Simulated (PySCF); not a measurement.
Species: C5H12OP2.
Atom-mapped SMILES: `[CH3:1][C:2](=[O:3])[CH2:4][P:5]([CH3:6])[CH2:7][PH2:8]` (hydrogens: H9, H10, H11 on C1; H12, H13 on C4; H14, H15, H16 on C6; H17, H18 on C7; H19, H20 on P8)

The same species was optimised twice, with GFN2-xTB and with PBE0-D3(BJ)/def2-SVP (PySCF), and the same property calculations (PySCF, gas phase) were run on both structures.

```csv
coordinate,GFN2-xTB,PBE0-D3(BJ)/def2-SVP,change
C2–C4 (Å),1.499,1.512,+0.013
C4–P5 (Å),1.877,1.867,-0.010
C1–C2 (Å),1.502,1.506,+0.004
C7–P8 (Å),1.870,1.871,+0.001
C2=O3 (Å),1.210,1.209,-0.001
P5–C7 (Å),1.858,1.859,+0.001
P5–C6 (Å),1.853,1.854,+0.001
C2–C4–P5 (°),106.6,111.8,+5.2
C4–P5–C7 (°),98.6,101.2,+2.6
P5–C7–P8 (°),114.5,115.9,+1.4
C4–P5–C6 (°),97.2,97.9,+0.7
C1–C2–O3 (°),122.7,122.1,-0.6
O3–C2–C4 (°),120.4,120.8,+0.4
C6–P5–C7 (°),97.5,97.8,+0.3
C1–C2–C4 (°),116.9,117.1,+0.2
C1–C2–C4–P5 (°),-143,-154,-11
C2–C4–P5–C6 (°),173,167,-6
C4–P5–C7–P8 (°),55,60,+5
```

Rotational constants: A = 1542, B = 1280, C = 768.8 MHz (GFN2-xTB) against A = 1495, B = 1149, C = 717.5 MHz (PBE0-D3(BJ)/def2-SVP). Point groups within 0.08 Å: C1 and C1.

On the GFN2-xTB structure: HOMO (eV) -6.52 [PBE0/pcSseg-1]; LUMO (eV) -0.65 [PBE0/pcSseg-1]; dipole (D) 3.37 [PBE0/pcSseg-1]; GIAO shielding of C1 (ppm) 152.7 [PBE0/pcSseg-1]; GIAO shielding of C2 (ppm) -26.3 [PBE0/pcSseg-1]; GIAO shielding of O3 (ppm) -330.1 [PBE0/pcSseg-1]; GIAO shielding of C4 (ppm) 138.7 [PBE0/pcSseg-1]; GIAO shielding of P5 (ppm) 370.0 [PBE0/pcSseg-1]; GIAO shielding of C6 (ppm) 167.8 [PBE0/pcSseg-1]; GIAO shielding of C7 (ppm) 164.4 [PBE0/pcSseg-1]; GIAO shielding of P8 (ppm) 498.7 [PBE0/pcSseg-1].

Question: What do these properties become on the PBE0-D3(BJ)/def2-SVP structure?

Answer: 
```csv
property,level,on GFN2-xTB,on PBE0-D3(BJ)/def2-SVP,change
HOMO (eV),PBE0/pcSseg-1,-6.52,-6.66,-0.14
LUMO (eV),PBE0/pcSseg-1,-0.65,-0.49,+0.16
dipole (D),PBE0/pcSseg-1,3.37,3.48,+0.11
"energy, GFN2-xTB geometry as zero (kcal/mol)",PBE0/pcSseg-1,0.0,-6.0,-6.0
GIAO shielding of C1 (ppm),PBE0/pcSseg-1,152.7,151.9,-0.8
GIAO shielding of C2 (ppm),PBE0/pcSseg-1,-26.3,-25.3,+1.0
GIAO shielding of O3 (ppm),PBE0/pcSseg-1,-330.1,-351.6,-21.5
GIAO shielding of C4 (ppm),PBE0/pcSseg-1,138.7,137.0,-1.7
GIAO shielding of P5 (ppm),PBE0/pcSseg-1,370.0,375.3,+5.3
GIAO shielding of C6 (ppm),PBE0/pcSseg-1,167.8,166.5,-1.3
GIAO shielding of C7 (ppm),PBE0/pcSseg-1,164.4,164.5,+0.1
GIAO shielding of P8 (ppm),PBE0/pcSseg-1,498.7,482.2,-16.5
```

The heavy atoms differ by 0.172 Å rms after alignment. Among bonds between heavy atoms C2–C4 changes most (+0.013 Å). Changes are differences of the printed values. Neither structure is proved a minimum here.

Conformer computed: `[CH3:1][C:2](=[O:3])[CH2:4][P:5]([CH3:6])[CH2:7][PH2:8]`: C1–C2–C4–P5 -154°, C2–C4–P5–C6 167°, C4–P5–C7–P8 60°, H–P8–C7–P5 64°, H–P8–C7–P5 159°.

Wall times with 20 atoms in the input: PBE0/pcSseg-1 NMR shielding (2 runs), 39 to 59 s each; PBE0-D3(BJ)/def2-SVP geometry optimisation, 1.7 min. They ran on one thread of AMD EPYC 9R45 or Arm Neoverse V1 (where recorded). Each time covers all that its run computed. Some hosts were shared with other jobs, which can slow a run.
